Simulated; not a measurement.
Charge is removed step by step from the 6s1/2 level of the radium ion Ra2+, starting from [Rn]. Method: Dirac Kohn-Sham, BLYP, spin-unpolarised, spherical densities, finite nucleus; Fermi nuclear charge, rms radius 5.7211 fm; computed with a radial shooting solver on a logarithmic mesh with Libxc functionals.

\begin{tabular}{lrrr}
removed (e) & E - E(0) (eV) & eigenvalue (eV) & E minus straight line (eV) \\ \hline
0 & 0.000 & -46.759 & 0.000 \\
0.25 & 12.060 & -49.731 & -1.131 \\
0.5 & 24.869 & -52.742 & -1.515 \\
0.75 & 38.435 & -55.792 & -1.141 \\
1 & 52.768 & -58.877 & 0.000 \\
\end{tabular}

Removing the whole electron costs 52.768 eV by Delta-SCF, against 46.759 eV from minus the eigenvalue at the starting occupation. Slater's transition state (half an electron removed) gives 52.742 eV. Integrating minus the eigenvalue over the occupation (Janak's theorem) gives 52.768 eV. The mean slope of the eigenvalue, de/dn, is 12.1 eV per electron.

Cost: 5 timed runs behind this needed 0.13 s of wall time each, on one thread (processor not recorded).
